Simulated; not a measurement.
`[Cl][SnH2][SeH]` + CH₃SH → `C[S][SnH2][Cl]` + H₂Se  (ligand exchange at the Sn–Se bond)

Calculated with an electronic-structure code (gas phase, PBE0-D4/def2-TZVP geometries, no zero-point term in ΔE). CBS: MP2 limit from def2 TZ/QZ plus the TZ coupled-cluster correction, frozen cores. This one scheme is used for every species. Functionals use def2-TZVPP. HSE06 is defined as in plane-wave codes. Elements past krypton have def2 core potentials. For Se, Sn outer-core shells are correlated without core-valence functions, which leaves a few kJ/mol of doubt a bond. Scalar relativity is left out up to krypton. Each species was taken in one conformer, which may not be the lowest.

`[Cl][SnH2][SeH]`:

Cartesian coordinates in Å:
```
Cl -1.819 1.571 -0.107
Sn -0.433 -0.254 0.335
Se 1.967 0.423 0.022
H -0.658 -0.646 1.973
H -0.894 -1.447 -0.784
H 1.837 0.353 -1.439
```

CH₃SH:

Z-matrix (Å, degrees):
```
C
S 1 1.806
H 1 1.089 2 111.5
H 1 1.089 2 111.5 3 -123.8
H 1 1.090 2 106.2 3 118.1
H 2 1.342 1 97.1 3 61.9
```

`C[S][SnH2][Cl]`:

Z-matrix (Å, degrees):
```
C
S 1 1.818
H 1 1.089 2 111.0
H 1 1.090 2 111.6 3 123.4
H 1 1.090 2 106.2 3 -118.3
Sn 2 2.374 1 99.3 3 -60.2
Cl 6 2.340 2 107.1 1 59.3
H 6 1.698 2 109.8 1 176.1
H 6 1.704 2 111.6 1 -54.0
```

H₂Se:

Cartesian coordinates in Å:
```
Se 0.389 -0.457 -0.329
H -0.321 -0.449 0.954
H -0.068 0.906 -0.625
```

```csv
level,ΔE (kJ/mol),difference from CCSD(T)/CBS
BLYP-D4,14.4,-3.3
CAM-B3LYP-D4,17.0,-0.7
ωB97X-V,16.9,-0.8
B2PLYP,19.2,1.5
PBE-QIDH,18.9,1.2
PBE,18.8,1.1
BLYP,20.8,3.1
r2SCAN,17.6,-0.1
HSE06,20.6,2.9
LC-ωPBE,19.2,1.5
HF/def2-SVP,22.1,4.4
CCSD/def2-SVP,17.5,-0.2
HF/def2-TZVPP,25.8,8.1
MP2/def2-TZVPP,15.3,-2.4
HF/def2-QZVPP,26.1,8.4
CCSD/CBS(def2),19.6,1.9
CCSD(T)/CBS,17.7,0
```

Largest T1 diagnostic among the species: 0.012.

In def2-TZVPP, CCSD(T) changes the Hartree–Fock value by −10.3 kJ/mol (the triples alone add −2.0 kJ/mol) and MP2 changes it by −10.5 kJ/mol. The D4 term adds −5.0 kJ/mol with B3LYP and −2.9 kJ/mol with PBE0; it sums over pairs of atoms, weighted by their polarisabilities, and B3LYP, whose exchange is more repulsive, gets the larger term.

B3LYP here is the variant with VWN-RPA as its local correlation; programs differ in this.

CCSD(T)/CBS has its own doubt, a few kJ/mol and more with outer-core shells, so smaller differences from it don't rank the levels.

Wall times of runs on species here (3 to 9 atoms): LC-wPBE/def2-TZVPP single point (3 runs), 0.4 to 4.6 s each on 2 to 4 threads; PBE0-D4/def2-TZVPP single point (4 runs), 0.35 to 6 s each on 2 to 4 threads; CCSD(T)/def2-SVP single point (4 runs), 0.2 to 9.5 s each on 2 to 4 threads; wB97X-V/def2-TZVPP single point (4 runs), 0.9 to 14 s each on 2 to 4 threads; MP2/def2-QZVPP single point (2 runs), 6.5 to 17 s each on 2 threads, plus one NVIDIA H100 GPU for one of the runs; PBE0-D4/def2-TZVP vibrational analysis (4 runs), 4.5 s to 5.9 min each on 2 to 4 threads. They ran on AMD EPYC 7R13 or Intel Xeon 6975P-C (where recorded). Some hosts and some GPUs were shared with other jobs. The program was a development build.
